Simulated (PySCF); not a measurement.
C6H8Si.
Atom-mapped SMILES: `[CH:1]#[C:2][SiH:3]1[CH2:4][CH:5]=[CH:6][CH2:7]1` (hydrogens: H8 on C1; H9 on Si3; H10, H11 on C4; H12 on C5; H13 on C6; H14, H15 on C7)

Computed, not measured: PySCF, PBE0-D3(BJ)/def2-SVP geometry optimisation, gas phase.

Question: List the bond lengths, angles and torsions at this level.

Answer: 
| bond | length (Å) | order |
| --- | --- | --- |
| C1≡C2 | 1.218 | triple |
| C2–Si3 | 1.838 | single |
| Si3–C4, Si3–C7 | 1.898 | single |
| C4–C5, C6–C7 | 1.507 | single |
| C5=C6 | 1.341 | double |
| C1–H8 | 1.076 | single |
| Si3–H9 | 1.493 | single |
| C4–H10, C7–H14 | 1.103 | single |
| C4–H11, C7–H15 | 1.104 | single |
| C5–H12, C6–H13 | 1.096 | single |

Bonds in one row agree within 0.01 Å and their mean is given. Orders are formal, as drawn. A selection of angles:
| angle | degrees |
| --- | --- |
| C2–C1–H8 | 179.7 |
| C1–C2–Si3 | 178.9 |
| C2–Si3–C4 | 112.4 |
| C2–Si3–C7 | 112.5 |
| C2–Si3–H9 | 107.9 |
| C4–Si3–C7 | 96.3 |
| C4–Si3–H9 | 113.8 |
| Si3–C4–C5 | 102.3 |
| Si3–C4–H10 | 112.3 |
| Si3–C4–H11 | 112.6 |
| C5–C4–H10 | 111.8 |
| C5–C4–H11 | 111.8 |
| H10–C4–H11 | 106.2 |
| C4–C5–C6 | 119.5 |
| C4–C5–H12 | 119.7 |
| C6–C5–H12 | 120.8 |

Dihedral angles: C2–Si3–C4–C5 117° (anticlinal); Si3–C4–C5–C6 1° (synperiplanar); C4–C5–C6–C7 0° (synperiplanar); C5–C6–C7–Si3 -1° (synperiplanar); C2–Si3–C7–C6 -117° (anticlinal).

Si3 (SiH silicon) has angles from 96.3° to 113.8°. The 3 C–Si bonds span 1.838 Å (C2–Si3, drawn single) to 1.898 Å (Si3–C4, drawn single), a spread of 0.060 Å. The C–C distances run from 1.218 Å (C1≡C2, drawn triple) to 1.507 Å (C4–C5, drawn single), a spread of 0.289 Å. The 5-membered ring Si3–C4–C5–C6–C7 has internal angles of 96.3° to 119.6° (sum 540°, against 540° for a flat polygon); it is planar, 0.00 Å rms from its mean plane, widest ring torsion 1°.

Point group: Cs (every atom within 0.08 Å of its image). No PBE0-D3(BJ)/def2-SVP frequencies stand behind this structure, so it isn't proved a minimum.

Cost: the PBE0-D3(BJ)/def2-SVP geometry optimisation behind this (15 atoms in its input) took 54 s of wall time on one thread (processor not recorded).
